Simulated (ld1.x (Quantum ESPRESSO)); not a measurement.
# PBE PAW dataset for neon, scalar-relativistic all-electron reference.

```
Element                 : neon (Ne)
Generator               : ld1.x (Quantum ESPRESSO) 7.5
Type                    : PAW
Functional              : PBE
Relativity              : scalar-relativistic
Frozen core             : [He]
Valence charge          : 8
Reference configuration : 2s2 2p6
Partial waves           : 2s (bound): rcut 0.45, rcutus 0.55 bohr; 2s channel at -1.3 Ry: rcut 0.45, rcutus 0.55 bohr; 2p (bound): rcut 1.40, rcutus 1.70 bohr; 2p channel at 2.2 Ry: rcut 1.40, rcutus 1.70 bohr; 3d channel at -0.15 Ry: rcut 1.65, rcutus 1.85 bohr
Local potential         : all-electron potential smoothed inside 0.65 bohr (lloc = -1)
Core correction         : a·sin(br)/r model core, default radius (core density twice the valence density)
Augmentation charge     : GAUSS, radius 0.35 bohr
```

All-electron outer shells of the reference configuration (PBE, scalar-relativistic, ld1.x):

| shell | level (eV) | outermost node (bohr) | outermost maximum (bohr) |
| --- | --- | --- | --- |
| 1s | -830.80 | – | 0.10 |
| 2s | -36.40 | 0.22 | 0.68 |
| 2p | -13.33 | – | 0.62 |

What the tests gave:

```json
{
 "Configuration tests": "test run stopped at test 1 of 6 (negative rho)",
 "Lowest eigenvalue of the overlap operator": "-5.33 (p channel); it is negative, so in a basis up to 400 Ry S is not positive definite and the file is unfit for use"
}
```

The ghost test of this file was not conclusive. Its overlap operator is not positive definite in a basis up to 400 Ry (lowest eigenvalue p -5.33, d -1.28), so the file is unfit for use: the generalised eigenproblem breaks down once the basis is large enough, and its test numbers describe a broken file.

Generation and tests took about 2.3 s on one core of a shared server CPU.
